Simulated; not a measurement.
Starting geometry of a relaxation: H6S2Si2 (intended: SMILES [SiH3][SiH](S)S), every atom displaced at random, sigma 0.45 A.

```xyz
10

Si    -0.3131    -0.7080     0.4847
Si    -0.4181     0.7442     0.8832
S      2.1605    -0.5674    -0.3161
S      0.2379     2.2870     0.0850
H     -0.9921    -2.0147     1.1023
H     -0.4134    -1.0811    -1.5228
H     -2.6752    -0.1216     0.6459
H      0.9343    -0.1506     1.6375
H      1.9663    -0.0417    -1.6620
H     -0.4872     1.6538    -1.3377
```
Charge 0, spin multiplicity 1.

### Question
Where does a relaxation with PBE0/def2-TZVP, restricted take it?

### Answer
After 19 energy evaluations the energy has fallen by 20.09 eV and it rearranges, SMILES S[SiH2][SiH2]S. Against the start: Newly counted as bonds: Si1–S3 (2.60 → 2.14 Å), Si1–H6 (2.04 → 1.49 Å), Si2–H7 (2.43 → 1.49 Å), Si2–H8 (1.79 → 1.48 Å), S4–H10 (1.72 → 1.34 Å). The end point (C1): minimum.

Final geometry:
Bond lengths (Å): Si1–Si2 2.342, Si1–S3 2.139, Si1–H5 1.486, Si1–H6 1.490, Si2–S4 2.151, Si2–H7 1.489, Si2–H8 1.485, S3–H9 1.347, S4–H10 1.344; angles (°): Si2–Si1–S3 108.0, Si2–Si1–H5 112.9, Si2–Si1–H6 109.3, S3–Si1–H5 106.2, S3–Si1–H6 112.2, H5–Si1–H6 108.3, Si1–Si2–S4 108.6, Si1–Si2–H7 112.5, Si1–Si2–H8 111.0, S4–Si2–H7 110.8, S4–Si2–H8 104.1, H7–Si2–H8 109.5, Si1–S3–H9 93.4, Si2–S4–H10 94.9.

Another start of this set ends 0.046 eV lower at this level (the intended structure, SMILES [SiH3][SiH](S)S; Cs). Bonds are judged by distance (1.2 times the sum of covalent radii, 1.32 for bridging hydrogen, 1.5 where pieces are held stiffly; atoms across a flat four-ring of two O, N, S or halogen bridges, and doubly bridged s-block atoms, are not joined).
